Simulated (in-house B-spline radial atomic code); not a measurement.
# Ionising the radium ion Ra⁶⁺ with different functionals

Computed with a B-spline radial code for spherical atoms: scalar-relativistic (spin-free X2C) Hamiltonian, Fermi nucleus of rms radius 5.7211 fm, spin-polarised at highest spin, spherical fractional occupations for the functionals, the average over the highest-spin determinants for Hartree-Fock. The ionisation energy is the difference of two self-consistent energies, [Xe] 4f14 5d10 6s2 6p2 → [Xe] 4f14 5d10 6s2 6p1, without Breit or QED terms; ε is the level of the shell that loses the electron (its least bound occupied spin orbital). There is no spin-orbit coupling in this Hamiltonian.

Hybrids are left out here: with spherical fractional occupations of an open shell their exact exchange keeps a self-interaction that integer-occupation calculations don't have.

```json
{"method": "Hartree-Fock", "rung": "Hartree-Fock", "ΔSCF (eV)": "79.17", "-ε(6p) (eV)": "79.43"}
{"method": "LDA VWN5", "rung": "LDA", "ΔSCF (eV)": "80.33", "-ε(6p) (eV)": "74.42"}
{"method": "LDA PW92", "rung": "LDA", "ΔSCF (eV)": "80.32", "-ε(6p) (eV)": "74.41"}
{"method": "LDA exchange-only", "rung": "LDA", "ΔSCF (eV)": "79.03", "-ε(6p) (eV)": "73.16"}
{"method": "PBE", "rung": "GGA", "ΔSCF (eV)": "?", "-ε(6p) (eV)": "?"}
{"method": "PBEsol", "rung": "GGA", "ΔSCF (eV)": "80.08", "-ε(6p) (eV)": "74.24"}
{"method": "BLYP", "rung": "GGA", "ΔSCF (eV)": "79.88", "-ε(6p) (eV)": "73.95"}
{"method": "RPBE", "rung": "GGA", "ΔSCF (eV)": "79.86", "-ε(6p) (eV)": "74.07"}
{"method": "PW91", "rung": "GGA", "ΔSCF (eV)": "80.09", "-ε(6p) (eV)": "74.24"}
{"method": "BP86", "rung": "GGA", "ΔSCF (eV)": "80.14", "-ε(6p) (eV)": "74.28"}
{"method": "AM05", "rung": "GGA", "ΔSCF (eV)": "80.08", "-ε(6p) (eV)": "74.23"}
{"method": "OLYP", "rung": "GGA", "ΔSCF (eV)": "?", "-ε(6p) (eV)": "?"}
{"method": "TPSS", "rung": "meta-GGA", "ΔSCF (eV)": "79.85", "-ε(6p) (eV)": "74.10"}
{"method": "SCAN", "rung": "meta-GGA", "ΔSCF (eV)": "80.25", "-ε(6p) (eV)": "74.65"}
{"method": "r2SCAN", "rung": "meta-GGA", "ΔSCF (eV)": "80.17", "-ε(6p) (eV)": "74.52"}
{"method": "revTPSS", "rung": "meta-GGA", "ΔSCF (eV)": "79.88", "-ε(6p) (eV)": "74.16"}
```

Q: What does OLYP give?

A: ΔSCF 80.02 eV, and -ε(6p) = 74.25 eV.

Q: What does PBE give?

A: ΔSCF 79.96 eV, and -ε(6p) = 74.13 eV.

Q: How do they compare with the NIST value?

A: NIST lists 82 eV ± 2 (tabulated theory, ground level to ground level). Errors run from -2.97 to -1.67 eV; all lie within about twice that uncertainty, so the table can't rank the methods. Hartree-Fock also lacks correlation.

Time and hardware: 16 timed runs behind this needed 0.28 to 0.57 s of wall time each (median 0.33 s), on one thread (processor not recorded).
